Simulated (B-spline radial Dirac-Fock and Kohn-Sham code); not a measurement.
**X-ray scattering factor of Th⁵¹⁺**

System: thorium as Th⁵¹⁺, [Kr] 4d3.

The run's input, task.json:

```json
{"items": [{
  "Z": 90,
  "q": 51,
  "cfg": [[1, 0, 2], [2, 0, 2], [2, 1, 6], [3, 0, 2], [3, 1, 6], [3, 2, 10], [4, 0, 2], [4, 1, 6], [4, 2, 3]],
  "A": 232,
  "rrms": 5.7848,
  "do": ["scatter"],
  "s": [0.0, 0.05, 0.1, 0.15, 0.2, 0.25, 0.3, 0.35, 0.4, 0.45, 0.5, 0.6, 0.7, 0.8, 0.9, 1.0, 1.1, 1.2, 1.4, 1.6, 1.8, 2.0, 2.5, 3.0, 3.5, 4.0, 5.0, 6.0],
  "pz": [0, 0.1, 0.2, 0.3, 0.4, 0.5, 0.6, 0.8, 1.0, 1.2, 1.4, 1.6, 1.8, 2.0, 2.5, 3.0, 4.0, 5.0, 7.0, 10.0, 15.0, 20.0, 30.0, 40.0, 60.0, 100.0],
  "hv_scatter": [2000, 5000, 8047.8, 10000, 20000, 100000, 200000, 1000000]
}]}
```

Run with: `python xray_run.py task.json out`

Level of theory: relativistic Hartree-Fock (Dirac-Fock) wave functions, averaged over the configuration; a radial B-spline solver. f₀ is the Fourier transform of the spherical electron density, S the Waller-Hartree incoherent function, and s = sin θ/λ. The electron scattering factor follows from the Mott-Bethe formula f_e = 0.023934 Å⁻¹·(Z − f₀)/s².

```csv
s (Å⁻¹),f₀,S,f_e (Å)
0,39.000,0.000,–
0.05,38.969,0.029,488.554
0.1,38.875,0.115,122.364
0.15,38.719,0.256,54.550
0.2,38.502,0.452,30.814
0.25,38.227,0.699,19.826
0.3,37.896,0.994,13.856
0.35,37.510,1.333,10.255
0.4,37.074,1.712,7.917
0.45,36.591,2.128,6.313
0.5,36.064,2.574,5.164
0.6,34.895,3.542,3.664
0.7,33.601,4.581,2.755
0.8,32.217,5.657,2.161
0.9,30.778,6.746,1.750
1,29.315,7.827,1.452
1.1,27.860,8.886,1.229
1.2,26.436,9.914,1.056
1.4,23.762,11.863,0.809
1.6,21.397,13.661,0.641
1.8,19.376,15.309,0.522
2,17.677,16.808,0.433
2.5,14.468,19.941,0.289
3,12.058,22.401,0.207
3.5,10.018,24.458,0.156
4,8.315,26.244,0.122
5,6.074,29.143,0.080
6,5.000,31.295,0.057
```

f₀ starts at the number of electrons, 39, and has fallen to half at s ≈ 1.79 Å⁻¹. The sum of ⟨r²⟩ over the electrons is 1.707 bohr². For an ion f_e diverges as s goes to zero, because of the net charge.

Values without a named source are computed, but for edge energies of neutral atoms, which are taken from tables.
